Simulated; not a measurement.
Lv0.75+, configuration [Rn] 5f14 6d10 7s2 7p(up 2.75, down 0.5) (fractional occupations, a model configuration). Method: scalar-relativistic Kohn-Sham, PBE, spin-polarised, spherical densities, finite nucleus; Fermi nuclear charge, rms radius 6.12 fm (estimated from 0.836 A^(1/3) + 0.57 fm); computed with a radial shooting solver on a logarithmic mesh with Libxc functionals.

Local quantities along the radius. ELF = 1/(1 + alpha^2) is the electron localisation function; alpha = (tau - tau_W)/tau_unif compares the Pauli kinetic energy density with that of the uniform gas (summed over spins). tau is taken from the large components.

r (bohr),ELF,alpha
0.0005977,1.000,0.01109
0.0008166,1.000,0.01439
0.001125,1.000,0.01961
0.001536,0.999,0.02788
0.002116,0.998,0.04278
0.002914,0.995,0.07165
0.00398,0.983,0.1316
0.005482,0.929,0.2764
0.007549,0.718,0.6264
0.01031,0.405,1.212
0.0142,0.354,1.350
0.0194,0.588,0.8373
0.02672,0.756,0.5677
0.0368,0.634,0.7599
0.05027,0.355,1.349
0.06923,0.539,0.9257
0.09533,0.681,0.6837
0.1302,0.375,1.291
0.1794,0.556,0.8944
0.245,0.667,0.7059
0.3374,0.296,1.542
0.4647,0.622,0.7803
0.6348,0.538,0.9258
0.8743,0.454,1.097
1.194,0.567,0.8736
1.645,0.489,1.022
2.265,0.474,1.054
3.095,0.527,0.9473
4.262,0.372,1.299
5.869,0.068,3.706
8.017,0.002,24.75

On this mesh the ELF has minima near r = 0.012, 0.050, 0.15, 0.34, 0.74, 1.9 bohr, which separate the shells, and maxima near 0.027 (0.76), 0.095 (0.68), 0.21 (0.69), 0.54 (0.64), 1.2 (0.57), 3.1 (0.53).

Time and hardware: the run behind this took 0.46 s of wall time on one thread of Intel Xeon Platinum 8488C. The host was shared with other jobs.
